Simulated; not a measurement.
Start from `C[CH2][Al]([SiH3])[Cl]` and change one atom or group to get `[CH3][Al]([SiH3])[Cl]`.

PBE0-D4/def2-TZVP geometries, multiplicity 1. Each molecule was computed in one conformer, which needn't be the lowest.

```csv
property,`C[CH2][Al]([SiH3])[Cl]`
size of the dipole moment (ωB97M-V/def2-TZVPP) / D,1.81
HOMO–LUMO gap (PBE/def2-TZVPP) / eV,3.83
LUMO energy (PBE0/def2-TZVPP) / eV,-1.64
HOMO energy (ωB97M-V/def2-TZVPP) / eV,-9.37
HOMO energy (B3LYP/def2-TZVPP) / eV,-7.14
LUMO energy (B3LYP/def2-TZVPP) / eV,-1.81
```

Problem. Give the same properties after the change, and the shifts. (An estimate is asked.)

Solution. Computed: 
```json
{"property": "size of the dipole moment (ωB97M-V/def2-TZVPP) / D", "`[CH3][Al]([SiH3])[Cl]`": "1.68", "shift": "-0.13"}
{"property": "HOMO–LUMO gap (PBE/def2-TZVPP) / eV", "`[CH3][Al]([SiH3])[Cl]`": "4.09", "shift": "0.26"}
{"property": "LUMO energy (PBE0/def2-TZVPP) / eV", "`[CH3][Al]([SiH3])[Cl]`": "-1.59", "shift": "0.05"}
{"property": "HOMO energy (ωB97M-V/def2-TZVPP) / eV", "`[CH3][Al]([SiH3])[Cl]`": "-9.56", "shift": "-0.19"}
{"property": "HOMO energy (B3LYP/def2-TZVPP) / eV", "`[CH3][Al]([SiH3])[Cl]`": "-7.35", "shift": "-0.21"}
{"property": "LUMO energy (B3LYP/def2-TZVPP) / eV", "`[CH3][Al]([SiH3])[Cl]`": "-1.76", "shift": "0.05"}
```

With PBE0 the HOMO falls by 0.21 eV and the LUMO rises by 0.05 eV, so the gap widens by about 0.26 eV. PBE moves the HOMO by -0.21 eV and ωB97M-V by -0.19 eV. Dipoles are sizes alone; their direction can turn.

B3LYP here is the variant with VWN-RPA as its local correlation; programs differ in this.

Positive LUMOs are unbound, so they and the gaps depend on the basis.

Wall-clock times of runs on species here (10 to 13 atoms): PBE0-D4/def2-TZVPP single point (2 runs), 1.9 to 3.7 s each on 2 to 4 threads; B97M-V/def2-TZVPP single point, 4.4 s on 2 threads; wB97M-V/def2-TZVPP single point (2 runs), 6.5 to 13 s each on 2 to 4 threads; PBE0-D4/def2-TZVP relaxation (2 runs), 13 to 63 s each on 2 to 4 threads; PBE0-D4/def2-TZVP vibrational analysis, 76 s on 2 threads. The processor was Arm Neoverse V2 (where recorded). Some hosts were shared, and the program was a development build.
